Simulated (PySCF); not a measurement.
Atomic charges against the basis set

Compound: C₂H₆Cl₂Si₂.
Numbering: `[Cl:1]/[CH:2]=[CH:3]/[SiH2:4][SiH2:5][Cl:6]` (hydrogens: H7 on C2; H8 on C3; H9, H10 on Si4; H11, H12 on Si5)

PBE0 throughout (PySCF), one geometry, spherical d and f functions. The structure is a single PBE0-D3(BJ)/def2-SVP conformer in the gas phase; no vibrational or solvent corrections. The first 7 of 10 kinds of atom are listed.

Mulliken charges (e):

```tsv
basis	functions	Cl1	C2	C3	Si4	Si5	Cl6	H7
STO-3G	52	-0.103	-0.072	-0.241	+0.459	+0.483	-0.349	+0.099
6-31G	82	+0.119	-0.426	-0.386	+0.474	+0.375	-0.312	+0.238
pcSseg-0	82	+0.036	-0.346	-0.659	+0.446	+0.281	-0.375	+0.294
6-31G*	112	+0.022	-0.310	-0.309	+0.305	+0.272	-0.268	+0.236
cc-pVDZ	130	-0.048	-0.112	-0.107	+0.225	+0.201	-0.228	+0.095
def2-SVP	130	-0.095	-0.035	-0.219	+0.287	+0.299	-0.262	+0.106
aug-cc-pVDZ	208	-0.226	+0.476	+0.385	-0.254	-0.504	-0.469	-0.415
6-311+G(2d,p)	230	+0.079	-0.279	-0.260	+0.318	+0.203	-0.215	+0.152
def2-TZVP	246	-0.080	-0.034	-0.288	+0.151	+0.196	-0.237	+0.149
cc-pVTZ	280	-0.083	-0.054	-0.236	+0.190	+0.194	-0.223	+0.142
IGLO-III	306	+0.053	-0.099	-0.294	+0.483	+0.705	-0.395	+0.076
pcSseg-2	328	-0.101	+0.034	-0.270	+0.388	+0.428	-0.278	+0.083
```

IAO charges (e):

```
        basis  functions     Cl1      C2      C3     Si4     Si5     Cl6      H7
       STO-3G         52  -0.011  -0.170  -0.383  +0.517  +0.455  -0.296  +0.134
        6-31G         82  -0.021  -0.146  -0.396  +0.367  +0.361  -0.284  +0.163
     pcSseg-0         82  -0.012  -0.145  -0.401  +0.341  +0.326  -0.271  +0.158
       6-31G*        112  -0.016  -0.130  -0.427  +0.454  +0.475  -0.308  +0.156
      cc-pVDZ        130  -0.016  -0.129  -0.429  +0.449  +0.477  -0.307  +0.156
     def2-SVP        130  -0.007  -0.124  -0.430  +0.456  +0.483  -0.300  +0.150
  aug-cc-pVDZ        208  -0.021  -0.131  -0.433  +0.453  +0.481  -0.314  +0.161
6-311+G(2d,p)        230  -0.015  -0.134  -0.442  +0.475  +0.499  -0.316  +0.161
    def2-TZVP        246  -0.012  -0.133  -0.445  +0.480  +0.508  -0.317  +0.161
      cc-pVTZ        280  -0.015  -0.132  -0.441  +0.469  +0.499  -0.316  +0.161
     IGLO-III        306  -0.010  -0.135  -0.446  +0.479  +0.501  -0.311  +0.161
     pcSseg-2        328  -0.013  -0.134  -0.443  +0.477  +0.501  -0.314  +0.160
```

Hirshfeld charges (e):

| basis | functions | Cl1 | C2 | C3 | Si4 | Si5 | Cl6 | H7 |
| --- | --- | --- | --- | --- | --- | --- | --- | --- |
| STO-3G | 52 | -0.134 | +0.037 | -0.108 | +0.312 | +0.386 | -0.289 | +0.034 |
| 6-31G | 82 | -0.043 | -0.014 | -0.139 | +0.226 | +0.238 | -0.160 | +0.059 |
| pcSseg-0 | 82 | -0.022 | -0.024 | -0.145 | +0.249 | +0.266 | -0.161 | +0.041 |
| 6-31G* | 112 | -0.049 | -0.002 | -0.137 | +0.221 | +0.237 | -0.143 | +0.062 |
| cc-pVDZ | 130 | -0.029 | -0.014 | -0.143 | +0.239 | +0.245 | -0.129 | +0.053 |
| def2-SVP | 130 | -0.017 | -0.017 | -0.150 | +0.244 | +0.249 | -0.121 | +0.050 |
| aug-cc-pVDZ | 208 | -0.018 | -0.028 | -0.158 | +0.243 | +0.245 | -0.128 | +0.055 |
| 6-311+G(2d,p) | 230 | -0.018 | -0.029 | -0.157 | +0.243 | +0.244 | -0.127 | +0.056 |
| def2-TZVP | 246 | -0.021 | -0.022 | -0.154 | +0.239 | +0.241 | -0.123 | +0.056 |
| cc-pVTZ | 280 | -0.025 | -0.020 | -0.151 | +0.240 | +0.242 | -0.126 | +0.055 |
| IGLO-III | 306 | -0.007 | -0.032 | -0.160 | +0.242 | +0.242 | -0.117 | +0.051 |
| pcSseg-2 | 328 | -0.019 | -0.025 | -0.157 | +0.244 | +0.249 | -0.129 | +0.054 |

ESP-fitted charges (e):

```
        basis  functions     Cl1      C2      C3     Si4     Si5     Cl6      H7
       STO-3G         52  -0.167  +0.027  -0.180  +0.159  +0.466  -0.327  +0.090
        6-31G         82  -0.091  -0.126  -0.256  +0.180  +0.368  -0.279  +0.189
     pcSseg-0         82  -0.111  -0.037  -0.360  +0.149  +0.398  -0.275  +0.177
       6-31G*        112  -0.050  -0.211  -0.179  +0.228  +0.161  -0.179  +0.212
      cc-pVDZ        130  -0.042  -0.217  -0.158  +0.225  +0.079  -0.137  +0.210
     def2-SVP        130  -0.041  -0.190  -0.182  +0.227  +0.116  -0.137  +0.202
  aug-cc-pVDZ        208  -0.044  -0.245  -0.123  +0.207  +0.071  -0.134  +0.217
6-311+G(2d,p)        230  -0.036  -0.259  -0.136  +0.232  +0.043  -0.124  +0.226
    def2-TZVP        246  -0.040  -0.229  -0.142  +0.226  +0.058  -0.120  +0.213
      cc-pVTZ        280  -0.045  -0.217  -0.148  +0.224  +0.075  -0.127  +0.209
     IGLO-III        306  -0.019  -0.284  -0.099  +0.243  -0.020  -0.093  +0.227
     pcSseg-2        328  -0.053  -0.196  -0.173  +0.221  +0.137  -0.156  +0.201
```

**Question.** Which scheme is steadiest as the basis changes?

**Answer.** Largest range over the bases for any column: Hirshfeld 0.17 e, IAO 0.18 e, ESP-fitted 0.49 e, Mulliken 1.21 e. Hirshfeld charges move least and Mulliken charges most, counted in e. Without the minimal STO-3G basis the ranges are Hirshfeld 0.04, IAO 0.18, ESP-fitted 0.42, Mulliken 1.21 e.

**Question.** How much do the charges still move between the two largest bases, IGLO-III and pcSseg-2?

**Answer.** At most, over all atoms: Mulliken 0.277 e, IAO 0.004 e, Hirshfeld 0.012 e, ESP-fitted 0.157 e.

**Question.** What do the same runs give for the total energy, the frontier levels and the dipole moment?

**Answer.** 
```json
{"basis": "STO-3G", "energy (Eh)": "-1560.9819", "HOMO (eV)": "-5.97", "LUMO (eV)": "2.38", "μ (D)": "0.91"}
{"basis": "6-31G", "energy (Eh)": "-1578.3885", "HOMO (eV)": "-7.85", "LUMO (eV)": "-0.84", "μ (D)": "1.45"}
{"basis": "pcSseg-0", "energy (Eh)": "-1576.6458", "HOMO (eV)": "-8.08", "LUMO (eV)": "-1.06", "μ (D)": "1.26"}
{"basis": "6-31G*", "energy (Eh)": "-1578.5066", "HOMO (eV)": "-7.76", "LUMO (eV)": "-0.78", "μ (D)": "1.11"}
{"basis": "cc-pVDZ", "energy (Eh)": "-1578.5947", "HOMO (eV)": "-7.77", "LUMO (eV)": "-0.84", "μ (D)": "0.89"}
{"basis": "def2-SVP", "energy (Eh)": "-1578.0550", "HOMO (eV)": "-7.77", "LUMO (eV)": "-0.87", "μ (D)": "0.89"}
{"basis": "aug-cc-pVDZ", "energy (Eh)": "-1578.6073", "HOMO (eV)": "-7.85", "LUMO (eV)": "-1.05", "μ (D)": "0.78"}
{"basis": "6-311+G(2d,p)", "energy (Eh)": "-1578.6521", "HOMO (eV)": "-7.86", "LUMO (eV)": "-1.09", "μ (D)": "0.80"}
{"basis": "def2-TZVP", "energy (Eh)": "-1578.6633", "HOMO (eV)": "-7.84", "LUMO (eV)": "-1.03", "μ (D)": "0.77"}
{"basis": "cc-pVTZ", "energy (Eh)": "-1578.6793", "HOMO (eV)": "-7.84", "LUMO (eV)": "-0.99", "μ (D)": "0.78"}
{"basis": "IGLO-III", "energy (Eh)": "-1578.6528", "HOMO (eV)": "-7.79", "LUMO (eV)": "-0.98", "μ (D)": "0.74"}
{"basis": "pcSseg-2", "energy (Eh)": "-1578.6923", "HOMO (eV)": "-7.89", "LUMO (eV)": "-1.10", "μ (D)": "0.88"}
```

The dipole is fixed by the density alone, so its range of 0.71 D shows that the density itself changes with the basis, not only its division among atoms.

Timing: 12 timed runs behind this (inputs of 12 atoms) needed 6.5 to 90 s of wall time each (median 31 s), on one thread of Arm Neoverse N1. Among them: PBE0/STO-3G NMR shielding, 6.5 s; PBE0/6-31G NMR shielding, 13 s; PBE0/def2-SVP NMR shielding, 18 s; PBE0/6-311+G(2d,p) NMR shielding, 46 s; PBE0/cc-pVTZ NMR shielding, 68 s; PBE0/pcSseg-2 NMR shielding, 90 s. This isn't a like-for-like benchmark. The hosts were shared with other jobs.
